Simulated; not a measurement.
C2H7BF2Si can be A, `C[SiH2]CB(F)F`, or B, `C[Si](C)(F)BF`.

Gas-phase electronic energies from the program, PBE0-D4/def2-TZVP geometries. CCSD(T)/CBS is the MP2 limit (def2-TZVPP, def2-QZVPP) plus CCSD(T) − MP2 in def2-TZVPP, frozen cores. Functionals use def2-TZVPP. B3LYP here is the variant with VWN-RPA as its local correlation; programs differ in this. Each species was taken in one conformer, which may not be the lowest.

Question: Which isomer does CCSD(T)/CBS put lower? Give the gap. (Estimate.)

Answer: the program gave: A, by 72.3 kJ/mol.

Question: Give E(B) − E(A) in kJ/mol with r2SCAN-D4, B3LYP, CCSD(T)/def2-TZVPP, PBE0-D4, MP2/def2-TZVPP, CCSD/def2-TZVPP, PBE-D4. (Best estimate.)

Answer: The calculation gave: r2SCAN-D4 79.2, B3LYP 72.0, CCSD(T)/def2-TZVPP 77.9, PBE0-D4 77.9, MP2/def2-TZVPP 81.0, CCSD/def2-TZVPP 77.3, PBE-D4 74.1. None reverses the order clearly.

Largest T1 diagnostic: 0.012.

From PBE to PBE0 (25 % exact exchange), in def2-TZVPP and without D4, E(B) − E(A) moves by +3.9 kJ/mol.

Wall times of runs on species here (13 atoms): PBE0-D4/def2-TZVPP single point (2 runs), 2.3 to 3.6 s each; CCSD(T)/def2-TZVPP single point (2 runs), 7.5 s to 4.9 min each. They ran on one NVIDIA H100 GPU, with 2 threads of AMD EPYC 7R13. The hosts and some GPUs were shared, and the program was a development build.
